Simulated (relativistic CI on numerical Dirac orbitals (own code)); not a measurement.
Slater and spin-orbit integrals, Lr⁸⁰⁺

Computed by Dirac-Coulomb-Breit CI, separate exchange-only KLI orbitals for each configuration, QED by a radiative potential, unscaled Slater integrals (own radial code, finite nucleus).

Slater integrals F^k, G^k are unscaled and averaged over j, outside the closed core [Ne]; ζ comes from projecting the Hamiltonian with its Breit term on Σ l·s of the shell.

- 3s²3p⁶3d⁵: F^2(3d,3d) = 903750, F^4(3d,3d) = 583770, ζ(3d) = 1.0933e+06 cm⁻¹; <r>(3d) = 0.1129, <r^2>(3d) = 0.01477 (bohr units).
- 3s²3p⁵3d⁶: ζ(3p) = 9.467e+06, F^2(3d,3d) = 903090, F^4(3d,3d) = 583320, F^2(3p,3d) = 788480, G^1(3p,3d) = 839770, G^3(3p,3d) = 558010, ζ(3d) = 1.0882e+06 cm⁻¹; <r>(3p) = 0.1229, <r^2>(3p) = 0.01771, <r>(3d) = 0.113, <r^2>(3d) = 0.01479 (bohr units).
- 3s²3p⁴3d⁷: F^2(3p,3p) = 771750, ζ(3p) = 9.4668e+06, F^2(3d,3d) = 902400, F^4(3d,3d) = 582850, F^2(3p,3d) = 788190, G^1(3p,3d) = 839850, G^3(3p,3d) = 557950, ζ(3d) = 1.0831e+06 cm⁻¹; <r>(3p) = 0.123, <r^2>(3p) = 0.01772, <r>(3d) = 0.1131, <r^2>(3d) = 0.01481 (bohr units).

Problem. Give the Racah parameters of the d shell in 3s²3p⁶3d⁵.

Solution. B = F²/49 − 5F⁴/441 = 11825 cm⁻¹ and C = 35F⁴/441 = 46331 cm⁻¹.

Averages of the first 10 configurations, taken without configuration mixing, which lowers the lowest level and can move excited configurations by several eV; other configurations of the list can lie among them:

| Configuration | Parity | States | Average energy above the lowest level (eV) |
| --- | --- | --- | --- |
| 3s²3p⁶3d⁵ | even | 252 | 687.1 |
| 3s²3p⁵3d⁶ | odd | 1260 | 1991.3 |
| 3s²3p⁴3d⁷ | even | 1800 | 3308.4 |
| 3s3p⁶3d⁶ | even | 420 | 3565.8 |
| 3p⁶3d⁷ | even | 120 | 6462.0 |
| 3s3p⁵3d⁷ | odd | 1440 | 4867.3 |
| 3s²3p⁶3d⁴4s | even | 420 | 4612.4 |
| 3s²3p⁶3d⁴4p | odd | 1260 | 5217.7 |
| 3s²3p⁴3d⁶4s | even | 6300 | 7206.6 |
| 3s²3p⁵3d⁵4s | odd | 3024 | 5903.0 |

Run time: the calculation behind this took 1.6 s of wall time on one thread (processor not recorded).
